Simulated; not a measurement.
The numbers below are computed, except where a source is named.
Isoelectronic series with 86 electrons, all held in the configuration [Rn], which need not be the ground one along the series. Level of theory: scalar-relativistic Kohn-Sham, PBEsol, spin-polarised, spherical densities, finite nucleus; Fermi nuclear charge, rms radius of each element as measured or else 0.836 A^(1/3) + 0.57 fm (a radial shooting solver on a logarithmic mesh with Libxc functionals). Total energies (hartree) and mean radii <r> (bohr):

ion,E (hartree),6p,6s
Rn,-23541.3416,2.474,1.863
Pa5+,-27179.7613,1.711,1.452
Cm10+,-31166.7466,1.380,1.205
Md15+,-35528.1847,1.173,1.036
Sg20+,-40296.3537,1.026,0.9087
Rg25+,-45512.2481,0.9141,0.8082

Estimate the row of Lv30+.

Answer. E (hartree) -51229.5102; 6p 0.8254; 6s 0.7256.

Timing: 7 timed runs behind this needed 0.44 to 0.6 s of wall time each (median 0.56 s), on one thread (processor not recorded).
